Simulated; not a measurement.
ClFH4OSi2, SMILES `O[Si](F)([SiH3])Cl`. Total charge 0; spin multiplicity 1.

| atom | x (Å) | y (Å) | z (Å) |
| --- | --- | --- | --- |
| O1 | -1.824 | 0.559 | -0.328 |
| Si2 | -0.598 | -0.506 | -0.318 |
| F3 | -0.413 | -1.137 | -1.770 |
| Si4 | 1.350 | 0.569 | 0.371 |
| Cl5 | -1.056 | -2.093 | 0.902 |
| H6 | -2.727 | 0.245 | -0.414 |
| H7 | 1.158 | 1.060 | 1.759 |
| H8 | 2.469 | -0.406 | 0.332 |
| H9 | 1.642 | 1.709 | -0.534 |

Task: What are the harmonic wavenumbers in cm⁻¹ at PBE0-D4/def2-TZVP (finite differences of forces, unscaled)? (An estimate is asked.)

Result: The calculation gave: 89, 108, 138, 190, 253, 269, 309, 440, 510, 524, 579, 800, 850, 902, 931, 935, 971, 2230, 2244, 2246, 3903.

Task: Is this a minimum?

Result: Yes, all 21 modes are real.

Task: Give the ideal-gas thermochemistry at 298.15 K and 1 bar (rigid rotor, harmonic oscillator; point group C1, symmetry number 1).

Result: Zero-point energy 116.2 kJ/mol; H(298) − E = 139.9 kJ/mol; entropy 371.8 J/(mol·K), of which translation 169.6, rotation 118.0, vibration 84.2; G(298) − E = 29.1 kJ/mol. Modes under 100 cm⁻¹ are hindered rotations or soft bends, so the harmonic entropy is rough.

Task: Rotational constants (cm⁻¹)?

Result: 0.09229, 0.05768, 0.04917.

Wall times of runs on this molecule (9 atoms): PBE0-D4/def2-TZVP relaxation, 28 s; PBE0-D4/def2-TZVP vibrational analysis, 81 s. They ran on 4 threads of Intel Xeon Platinum 8488C. The hosts were shared, so the times are rough. The program was a development build.
